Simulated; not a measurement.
Total energies of Si4C5 from the program at HSE06-D4/def2-TZVP, gas phase (1 Eh = 27.2114 eV = 2625.5 kJ/mol). The reference geometry is relaxed at PBE0-D4/def2-SVP.

```xyz
9

Si   -1.157    2.316   -0.553
Si   -0.716    1.512    1.933
Si   -0.350    0.663   -2.446
Si    1.328   -2.696    0.638
C     0.335   -1.482   -0.314
C     0.414    0.414    1.043
C    -0.381   -0.467   -1.029
C    -0.332    0.681   -0.160
C     0.858   -0.940    0.889
```

```
                 state   geometry  energy (Eh)
      charge 0 singlet  reference  -1347.60830
      charge 1 doublet  reference  -1347.34400
free Si atom (triplet)          –   -289.24294
 free C atom (triplet)          –    -37.80300
```

HSE06 is defined as in plane-wave codes, on full-range PBE exchange.

Problem. Work out the vertical ionisation energy to the doublet.

Solution. E(charge 1 doublet) − E(charge 0 singlet) = -1347.34400 − (-1347.60830) = 0.26430 Eh = 7.19 eV. For comparison, −ε of the highest occupied level is 5.33 eV at this level, 1.86 eV less.

Problem. What is the binding energy per atom against free atoms?

Solution. Atoms: 4 × (-289.24294) + 5 × (-37.80300) = -1345.98676 Eh. Binding: -1345.98676 − (-1347.60830) = 1.62154 Eh = 44.12 eV, or 4.90 eV for each of 9 atoms (no zero-point energy, no counterpoise term).

The restricted singlet is unstable towards broken spin symmetry in Hartree–Fock (as tested in another run); at HSE06-D4/def2-TZVP this wasn't settled. 

The structure comes from a short search, and lower isomers may exist.

Of two timed runs behind this (inputs of 9 atoms), the shorter needed 8.5 s of wall time and the longer 21 s, on 4 threads of Intel Xeon Platinum 8488C. Launch command: `dft run in.yaml --threads 4 --pin off --events-out ev --progress --plain --max-ram 4787MiB`. The hosts were shared with other jobs. The program was a development build.
